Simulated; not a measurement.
Results of a calculation; reference values are marked as such.
Species: As14+. Configuration: [Ne] 3s1 3p6 3d2 (not the ground configuration). Code: a radial shooting solver on a logarithmic mesh with Libxc functionals. Model: non-relativistic Kohn-Sham, PBE, spin-polarised, spherical densities, point nucleus; open shells are filled with parallel spins first.

Normalised radial functions P(r) = r R(r), r in bohr:

```
   r/bohr * 2p down, o 3d down (the largest magnitude, 2.3, reaches the edge; | marks zero, & curves that meet)
 0.005221 o*
 0.007306 o*
  0.01022 o *
  0.01431 o   *
  0.02002 o      *
  0.02801 o           *
   0.0392 |o                  *
  0.05529 | o                            *
  0.07737 |   o                                      *
   0.1083 |      o                                             *
   0.1515 |             o                                        *
    0.212 |                     o                       *
   0.2967 |                           *  o
   0.4151 |          *                       o
   0.5809 |  *                         o
   0.8129 *                o
    1.138 *     o
    1.592 *o
```

2p down: eigenvalue -1753.7 eV, 0 radial nodes, <r> = 0.178 bohr, 90 % of the charge inside 0.289 bohr. 3d down (empty): eigenvalue -432.28 eV, 0 radial nodes, <r> = 0.501 bohr, 90 % of the charge inside 0.780 bohr.

Cost: the run behind this took 0.1 s (wall time) on one thread (processor not recorded).
